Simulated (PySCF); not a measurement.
Isomers of C8H9FO, mass 140.064 u with the commonest isotopes. Computed with PBE0-D3(BJ)/def2-SVP geometry optimisation, gas phase (PySCF). One conformer each, none proved a minimum here; rigid rotors.

Task: Order these by rotational constant C, smallest first.
A. `[CH2:1]=[C:2]1[C:3](=[CH2:4])[C:5]([O:6][CH2:7][CH3:8])=[C:9]1[F:10]` with C3–C5–O6–C7 -179°, C5–O6–C7–C8 180°
B. `[OH:1][CH2:2][C@H:3]([F:4])[c:5]1[cH:6][cH:7][cH:8][cH:9][cH:10]1` with H–O1–C2–C3 54°, O1–C2–C3–F4 -57°, C2–C3–C5–C6 95° (PhCHFCH2OH)
C. `[CH3:1][C:2]1([c:3]2[c:4]([F:5])[c:6]2=[O:7])[CH2:8][CH2:9][CH2:10]1` with C1–C2–C3–C4 -2°, C1–C2–C8–C9 97°, C2–C8–C9–C10 18°, C8–C9–C10–C2 -18°, C1–C2–C10–C9 -97°
D. `[CH:1]#[C:2][C@@H:3]([CH3:4])[C@:5]1([F:6])[CH:7]=[CH:8][O:9][CH2:10]1` with C2–C3–C5–F6 178°
E. `[CH:1]#[C:2]/[C:3](=[CH:4]/[CH2:5][F:6])[O:7][C:8](=[CH2:9])[CH3:10]` with C3–C4–C5–F6 138°, C2–C3–O7–C8 61°, C3–O7–C8–C9 19°

Result: A (642.3 MHz), E (663.8 MHz), B (682.3 MHz), C (730.2 MHz), D (956.4 MHz).

Task: Order these by rotational constant A, largest first.
A. `[CH:1]#[C:2][C@@H:3]1[CH2:4][C@H:5]([F:6])/[C:7]1=[CH:8]/[O:9][CH3:10]` with C7–C8–O9–C10 161°, C2–C3–C4–C5 -136°, C3–C4–C5–F6 134°, C4–C5–C7–C8 155°, C2–C3–C7–C5 136°
B. `[CH2:1]=[C:2]1[C:3](=[CH2:4])[C:5]([O:6][CH2:7][CH3:8])=[C:9]1[F:10]` with C3–C5–O6–C7 -179°, C5–O6–C7–C8 180°
C. `[CH:1]#[C:2]/[C:3](=[CH:4]\[CH2:5][F:6])[O:7][C:8](=[CH2:9])[CH3:10]` with C3–C4–C5–F6 129°, C2–C3–O7–C8 -64°, C3–O7–C8–C9 -16°
D. `[CH3:1][C:2]1([c:3]2[c:4]([F:5])[c:6]2=[O:7])[CH2:8][CH2:9][CH2:10]1` with C1–C2–C3–C4 -2°, C1–C2–C8–C9 97°, C2–C8–C9–C10 18°, C8–C9–C10–C2 -18°, C1–C2–C10–C9 -97°
E. `[CH:1]#[C:2]/[C:3](=[CH:4]/[CH2:5][F:6])[O:7][C:8](=[CH2:9])[CH3:10]` with C3–C4–C5–F6 138°, C2–C3–O7–C8 61°, C3–O7–C8–C9 19°
F. `[CH:1]#[C:2][C@@H:3]([CH3:4])[C@:5]1([F:6])[CH:7]=[CH:8][O:9][CH2:10]1` with C2–C3–C5–F6 178°
G. `[OH:1][CH2:2][C@H:3]([F:4])[c:5]1[cH:6][cH:7][cH:8][cH:9][cH:10]1` with H–O1–C2–C3 54°, O1–C2–C3–F4 -57°, C2–C3–C5–C6 95°
H. `[CH:1]#[C:2][C@@H:3]1[CH2:4][C@@H:5]([F:6])/[C:7]1=[CH:8]/[O:9][CH3:10]` with C7–C8–O9–C10 1°, C2–C3–C4–C5 -104°, C3–C4–C5–F6 -132°, C4–C5–C7–C8 -161°, C2–C3–C7–C5 104°

Result: G (3153 MHz), B (2273 MHz), C (2126 MHz), D (2065 MHz), F (1825 MHz), E (1582 MHz), A (1507 MHz), H (1457 MHz).

Task: Order these by out-of-plane moment Σ m c² = (Ia + Ib − Ic)/2, largest first.
A. `[CH:1]#[C:2]/[C:3](=[CH:4]\[CH2:5][F:6])[O:7][C:8](=[CH2:9])[CH3:10]` with C3–C4–C5–F6 129°, C2–C3–O7–C8 -64°, C3–O7–C8–C9 -16°
B. `[CH:1]#[C:2][C@@H:3]([CH3:4])[C@:5]1([F:6])[CH:7]=[CH:8][O:9][CH2:10]1` with C2–C3–C5–F6 178°
C. `[CH:1]#[C:2][C@@H:3]([CH3:4])[C@@:5]1([F:6])[CH:7]=[CH:8][O:9][CH2:10]1` with C2–C3–C5–F6 176°
D. `[CH:1]#[C:2]/[C:3](=[CH:4]/[CH2:5][F:6])[O:7][C:8](=[CH2:9])[CH3:10]` with C3–C4–C5–F6 138°, C2–C3–O7–C8 61°, C3–O7–C8–C9 19°
E. `[CH3:1][C:2]1([c:3]2[c:4]([F:5])[c:6]2=[O:7])[CH2:8][CH2:9][CH2:10]1` with C1–C2–C3–C4 -2°, C1–C2–C8–C9 97°, C2–C8–C9–C10 18°, C8–C9–C10–C2 -18°, C1–C2–C10–C9 -97°
F. `[CH:1]#[C:2][C@@H:3]1[CH2:4][C@@H:5]([F:6])/[C:7]1=[CH:8]/[O:9][CH3:10]` with C7–C8–O9–C10 1°, C2–C3–C4–C5 -104°, C3–C4–C5–F6 -132°, C4–C5–C7–C8 -161°, C2–C3–C7–C5 104°
G. `[CH2:1]=[C:2]1[C:3](=[CH2:4])[C:5]([O:6][CH2:7][CH3:8])=[C:9]1[F:10]` with C3–C5–O6–C7 -179°, C5–O6–C7–C8 180°
H. `[OH:1][CH2:2][C@H:3]([F:4])[c:5]1[cH:6][cH:7][cH:8][cH:9][cH:10]1` with H–O1–C2–C3 54°, O1–C2–C3–F4 -57°, C2–C3–C5–C6 95°

Result: B (73.67 u·Å²), C (72.07 u·Å²), A (65.96 u·Å²), D (59.66 u·Å²), E (41.13 u·Å²), H (36.57 u·Å²), F (36.14 u·Å²), G (3.20 u·Å²).

| SMILES | point group | Ia (u·Å²) | Ib (u·Å²) | Ic (u·Å²) | κ | μa (D) | μb (D) | μc (D) |
| --- | --- | --- | --- | --- | --- | --- | --- | --- |
| OC[C@H](F)c1ccccc1 | C1 | 160.30 | 653.51 | 740.67 | -0.93 | 1.56 | 0.15 | 0.18 |
| C=C1C(=C)C(OCC)=C1F | Cs | 222.35 | 570.87 | 786.81 | -0.70 | 2.05 | 0.21 | 0.01 |
| C#C[C@@H](C)[C@]1(F)C=COC1 | C1 | 276.88 | 398.87 | 528.40 | -0.29 | 0.78 | 0.85 | 0.01 |
| C#C/C(=C\CF)OC(=C)C | C1 | 237.68 | 691.16 | 796.91 | -0.87 | 1.18 | 1.31 | 0.70 |
| CC1(c2c(F)c2=O)CCC1 | near Cs | 244.72 | 529.62 | 692.08 | -0.66 | 3.02 | 2.78 | 0.01 |
| C#C[C@@H](C)[C@@]1(F)C=COC1 | C1 | 276.44 | 400.50 | 532.80 | -0.29 | 0.77 | 0.78 | 0.34 |
| C#C/C(=C/CF)OC(=C)C | C1 | 319.50 | 561.21 | 761.38 | -0.48 | 1.79 | 0.25 | 0.74 |
| C#C[C@@H]1C[C@H](F)/C1=C/OC | C1 | 335.32 | 465.91 | 728.36 | -0.04 | 1.40 | 0.68 | 0.41 |
| C#C[C@@H]1C[C@@H](F)/C1=C/OC | C1 | 346.81 | 416.31 | 690.84 | 0.33 | 1.47 | 1.31 | 0.54 |

Run times: 9 timed runs behind this (PBE0-D3(BJ)/def2-SVP geometry optimisation; inputs of 19 atoms) needed 2.1 to 21 min of wall time each (median 6.5 min), on one thread of various Arm Neoverse and Intel Xeon processors (where recorded). Some hosts were shared with other jobs, which can slow a run.
